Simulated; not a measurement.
Results of a calculation; reference values are marked as such.
Rn II, 85 electrons, occupied as [Hg] 6p5.

Level of theory: scalar-relativistic Kohn-Sham, r2SCAN, spin-polarised, spherical densities, finite nucleus; open shells are filled with parallel spins first (spin-orbit coupling, left out, can overturn this in heavy ions); meta-GGA in the generalised Kohn-Sham scheme; Fermi nuclear charge, rms radius 5.6915 fm (a radial shooting solver on a logarithmic mesh with Libxc functionals).

Energy parts (hartree):
| part | energy |
|---|---|
| total | -23549.7743 |
| kinetic | 26986.9905 |
| electron-nucleus | -59039.2460 |
| Hartree | 8922.2705 |
| exchange-correlation | -419.7893 |

Orbitals (lengths in bohr, moments of r in powers of bohr; r(max) is where P^2 peaks):
orbital  occ.  eigenvalue (hartree)    r(max)   <1/r>
1s up       1             -3626.368  0.009126   109.2
1s down     1             -3626.366  0.009126   109.2
2s up       1             -661.8643   0.05340   25.72
2s down     1             -661.8641   0.05340   25.72
2p up       3             -561.3616   0.04490   22.18
2p down     3             -561.3609   0.04490   22.18
3s up       1             -163.0695    0.1506   9.532
3s down     1             -163.0691    0.1506   9.532
3p up       3             -134.5367    0.1518   8.514
3p down     3             -134.5361    0.1518   8.514
3d up       5             -107.0952    0.1240   7.947
3d down     5             -107.0945    0.1240   7.947
4s up       1             -39.42794    0.3374   4.122
4s down     1             -39.42676    0.3374   4.121
4p up       3             -30.04849    0.3574   3.683
4p down     3             -30.04730    0.3574   3.683
4d up       5             -19.67776    0.3621   3.318
4d down     5             -19.67640    0.3621   3.318
4f up       7              -8.39530    0.3216   2.949
4f down     7              -8.39376    0.3216   2.950
5s up       1              -7.88510    0.7208   1.782
5s down     1              -7.88162    0.7209   1.782
5p up       3              -5.15074    0.8006   1.540
5p down     3              -5.14851    0.8008   1.539
5d up       5              -2.08805    0.9335   1.222
5d down     5              -2.08374    0.9335   1.224
6s up       1              -1.16945     1.650  0.6989
6s down     1              -1.13978     1.644  0.7027
6p up       3              -0.61287     2.023  0.5445
6p down     2              -0.58079     2.021  0.5428

The highest occupied level is 6p down at -15.804 eV. The spin density at the nucleus is -7.10 e/bohr^3 (1s -0.86, 2s 0.41, 3s 0.57, 4s 0.55, 5s 2.36, 6s -10.13). For comparison, the ionisation energy in NIST's Atomic Spectra Database is 19.0 eV (theoretical). In exact Kohn-Sham theory the highest level is minus the ionisation energy, but local and semilocal functionals leave it too shallow, through self-interaction and a potential that decays too fast; potentials with the right tail come closer. The density falls to 0.001 e/bohr^3 at r = 4.25 bohr.

Time and hardware: the calculation behind this needed 0.31 s of wall time on one thread (processor not recorded).
